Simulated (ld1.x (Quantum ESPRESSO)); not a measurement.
## Configuration tests for fermium (TM)

```json
{
 "Element": "Fm",
 "Generator": "ld1.x (Quantum ESPRESSO) 7.5",
 "Type": "norm-conserving Troullier–Martins (Kleinman–Bylander form)",
 "Functional": "PBE",
 "Relativity": "scalar-relativistic",
 "Frozen core": "[Xe] 4f14 5d10 6s2",
 "Valence charge": "20",
 "Reference configuration": "5f12 6p6 6d0 7s1 7p1",
 "Partial waves": "6p (bound): rc 1.60 bohr; 6d (bound, empty): rc 3.80 bohr; 5f (bound): rc 1.00 bohr; 7s (bound): rc 2.65 bohr",
 "Local potential": "the s channel",
 "Core correction": "Bessel-smoothed model core inside 0.60 bohr"
}
```

Occupied shells without a wave of their own: 7p. They enter only through the test configuration that unscreens the potential, and ld1.x also counts them in the model core charge.

Energies are relative to the spin-unpolarised reference configuration 5f12 6p6 6d0 7s1 7p1; without spin polarisation the order of configurations can differ from experiment. The frozen-core shift is the all-electron ΔE with the core orbitals held at their reference shape minus the fully relaxed ΔE.

ld1.x takes every shell without a wave as core, so the model core holds the 7p electrons as well and exchange and correlation see them twice. This cancels in the reference configuration, but the file is broken for other ones, and its errors say nothing about a proper core correction.

```tsv
valence configuration	charge	ΔE all-electron (eV)	error AE − PS (meV)	frozen-core shift (meV)
5f12 6p6 6d0 7s2 7p0	0	-3.392	+76	-3.3
5f12 6p6 6d0 7s1 7p0	+1	3.343	+126	+2.5
5f12 6p6 6d0 7s0 7p0	+2	15.975	+135	+12
5f12 6p6 6d1 7s0 7p0	+1	6.742	+83	+7.0
5f13 6p6 6d0 7s0 7p0	+1	2.986	-603	+99
5f12 6p6 6d1 7s1 7p0	0	0.146	+90	+1.3
5f11 6p6 6d0 7s2 7p0	+1	7.797	-316	-1.3
```

Levels in the configuration 5f13 6p6 6d0 7s0 7p0:

```csv
level,all-electron (eV),pseudo (eV)
5f,-6.660,-5.808
6p,-27.743,-27.484
```

A variational frozen-core shift is positive and of second order in the change. This column holds negative values, so the frozen-core run of ld1.x carries numerical noise or an error of first order here, and the column gives no more than the rough size of the effect.

The run behind this took 3.9 s on one thread (processor not recorded).
